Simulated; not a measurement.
Start from `CC1(F)C=C1` and change one atom or group to get `FC1([SiH3])C=C1`.

PBE0-D4/def2-TZVP geometries, multiplicity 1.

```
                                        property  `CC1(F)C=C1`
             HOMO–LUMO gap (PBE/def2-TZVPP) / eV          5.29
               LUMO energy (PBE/def2-TZVPP) / eV         -1.33
size of the dipole moment (B3LYP/def2-TZVPP) / D          2.18
           HOMO energy (ωB97M-V/def2-TZVPP) / eV        -10.37
           HOMO–LUMO gap (B3LYP/def2-TZVPP) / eV          7.36
              HOMO energy (PBE0/def2-TZVPP) / eV         -8.08
```

Question: Give the same properties after the change, and the shifts. (An estimate is asked.)

Answer: the program gave:
| property | `FC1([SiH3])C=C1` | shift |
| --- | --- | --- |
| HOMO–LUMO gap (PBE/def2-TZVPP) / eV | 5.21 | -0.08 |
| LUMO energy (PBE/def2-TZVPP) / eV | -1.67 | -0.34 |
| size of the dipole moment (B3LYP/def2-TZVPP) / D | 2.26 | 0.08 |
| HOMO energy (ωB97M-V/def2-TZVPP) / eV | -10.27 | 0.10 |
| HOMO–LUMO gap (B3LYP/def2-TZVPP) / eV | 7.00 | -0.36 |
| HOMO energy (PBE0/def2-TZVPP) / eV | -8.07 | 0.01 |

Dipoles are sizes alone; their direction can turn.

B3LYP here is the variant with VWN-RPA as its local correlation; programs differ in this.

Positive LUMOs are unbound, so they and the gaps depend on the basis.

Wall times of runs on species here (10 atoms): PBE0-D4/def2-TZVPP single point (2 runs), 2.6 to 4 s each on 2 to 4 threads; PBE0-D4/def2-TZVP vibrational analysis, 3.4 min on 2 threads. The processor was Arm Neoverse V1. The hosts were shared with other jobs. The program was a development build.
